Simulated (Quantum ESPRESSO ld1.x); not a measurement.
ld1.x (Quantum ESPRESSO 7.5) input

```
 &input
    zed=84.0,
    iswitch=1,
    rel=2,
    dft='BLYP',
    config='[Ne] 3s2 3p3',
    rel_dist='average',
    verbosity='high',
    lsmall=.true.,
    prefix='ld1',
    max_out_wfc=37,
    file_charge='ld1.rho',
 /
```

Command: `OMP_NUM_THREADS=1 ld1.x < ld1.in > ld1.out`

It prints, in part:

```
     Program LD1 v.7.5 starts

     --------------------------- All-electron run ----------------------------

     dirac relativistic calculation

     atomic number is 84.00
     dft =BLYP   lsd =0 sic =0 latt =0  beta=0.20 tr2=1.0E-14
     Exchange-correlation= BLYP
                           (   1   3   1   3   0   0   0)
     mesh =2131 r(mesh) = 100.40211 a.u. xmin = -8.00 dx = 0.00800
     1 Ry =  13.60569312 eV, c = 137.03599908

     n l j   nl                  e(Ry)          e(Ha)          e(eV)
     Spin orbit split results
     1 0 0.5 1S 1( 2.00)   -7290.207706194   -3645.103853097 -99188.3288534
     2 0 0.5 2S 1( 2.00)   -1661.333338595    -830.666669297 -22603.5915799
     2 1 0.5 2P 1( 2.00)   -1618.747347796    -809.373673898 -22024.1796578
     2 1 1.5 2P 1( 4.00)   -1433.955588568    -716.977794284 -19509.9596901
     3 0 0.5 3S 1( 2.00)    -666.978244154    -333.489122077  -9074.7013097
     3 1 0.5 3P 1( 1.00)    -651.348550367    -325.674275184  -8862.0484924
     3 1 1.5 3P 1( 2.00)    -601.778612848    -300.889306424  -8187.6151344
     Averaged results
     1 0     1S 1( 2.00)   -7290.207706194   -3645.103853097 -99188.3288534
     2 0     2S 1( 2.00)   -1661.333338595    -830.666669297 -22603.5915799
     2 1     2P 1( 6.00)   -1495.552841644    -747.776420822 -20348.0330126
     3 0     3S 1( 2.00)    -666.978244154    -333.489122077  -9074.7013097
     3 1     3P 1( 3.00)    -618.301925354    -309.150962677  -8412.4262537

     final scf error:  1.6E-15 reached in  19 iterations

     Etot =  -32795.802800 Ry,  -16397.901400 Ha, -446209.628614 eV

     Ekin =   40128.980482 Ry,   20064.490241 Ha,  545982.593771 eV
     Encl =  -75380.856967 Ry,  -37690.428483 Ha,-1025608.807235 eV
     Eh   =    2843.356548 Ry,    1421.678274 Ha,   38685.836628 eV
     Exc  =    -387.282862 Ry,    -193.641431 Ha,   -5269.251778 eV
```

Run on one thread of a shared host, so times are rough (Intel(R) Xeon(R) Processor @ 2.60GHz): 0.44 s of CPU time, 1.2 s wall, 19 iterations on 2131 mesh points.
